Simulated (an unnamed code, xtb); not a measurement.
One start, two levels: CH7FSi2, drawn as FC([SiH3])[SiH3].

```xyz
11

Si    -0.2360    -0.9555     1.1973
Si    -0.2161     1.1729    -0.9898
F      1.9458    -0.0871    -0.0671
C      0.6237    -0.3682    -0.3525
H     -0.1693     0.0941     2.2253
H      0.4290    -2.1692     1.6936
H     -1.6428    -1.2581     0.8943
H     -1.6229     0.8747    -1.2973
H     -0.1493     2.2284     0.0321
H      0.4646     1.6298    -2.2103
H      0.5733    -1.1620    -1.1257
```
Charge 0, spin multiplicity 1.

With GFN2-xTB (xtb 6.7.1) the first stationary point (minimum) lies 0.124 eV below the start; the intended bonds are there; point group Cs.

Task: What does PBE0/def2-TZVP, restricted as run in the unnamed code give from the same start?

Result: The same connectivity: the first stationary point (minimum) lies 0.068 eV below the start; the intended bonds are there; point group Cs.
Bonds (Å): Si1–C4 1.896, Si1–H5 1.485, Si1–H6 1.485, Si1–H7 1.487, Si2–C4 1.896, Si2–H8 1.487, Si2–H9 1.485, Si2–H10 1.485, F3–C4 1.408, C4–H11 1.098; angles (°): C4–Si1–H5 110.0, C4–Si1–H6 109.9, C4–Si1–H7 108.0, H5–Si1–H6 109.6, H5–Si1–H7 109.6, H6–Si1–H7 109.7, C4–Si2–H8 108.0, C4–Si2–H9 110.0, C4–Si2–H10 109.9, H8–Si2–H9 109.6, H8–Si2–H10 109.7, H9–Si2–H10 109.6, Si1–C4–Si2 115.2, Si1–C4–F3 108.8 (the first ones only). PBE0: Another start of this set ends 2.69 eV lower at this level (F[SiH2]C[SiH3]; Cs). Bonds are judged by distance (1.2 times the sum of covalent radii, 1.32 for bridging hydrogen, 1.5 where pieces are held stiffly; atoms across a flat four-ring of two O, N, S or halogen bridges, and doubly bridged s-block atoms, are not joined).
